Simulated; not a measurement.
Reactions of C₇H₅N, SMILES `N#Cc1ccccc1`.

Computed with an electronic-structure code on PBE0-D4/def2-TZVP structures; ΔE is electronic, products minus reactants. CCSD(T)/CBS adds triple-zeta CCSD(T) − MP2 to the extrapolated MP2 energy (def2 sets, frozen cores). This one scheme is used for every species. DFT in def2-TZVPP. def2 core potentials past Kr. For I outer-core shells are correlated without core-valence functions, which leaves a few kJ/mol of doubt a bond. One conformer a species, not always the lowest.

| reaction | ωB97M-V (kcal/mol) |
| --- | --- |
| `N#Cc1ccccc1` + NH₃ → `N#CN` + benzene | 9.5 |
| `N#Cc1ccccc1` + HI → `Ic1ccccc1` + `C#N` | 11.4 |
| `N#Cc1ccccc1` + `CC(F)(F)F` → `FC(F)(F)Cc1ccccc1` + `C#N` | 8.4 |
| `N#Cc1ccccc1` + `OBO` → `N#COBO` + benzene | 22.8 |

Question: Give the CCSD(T)/CBS values in the same order. (Estimate.)

Answer: the program gave: 11.6, 8.9, 8.0, 24.4 kcal/mol.

Largest T1 diagnostic: 0.015, for `N#COBO`.

Wall-clock times of runs on species here: PBE0-D4/def2-TZVP vibrational analysis (8 runs), 3.6 s to 4 min each. They ran on 2 to 4 threads of various AMD EPYC and Arm Neoverse processors (where recorded), plus one NVIDIA H100 GPU for 2 of the runs. Some shared hosts and GPUs; development build.
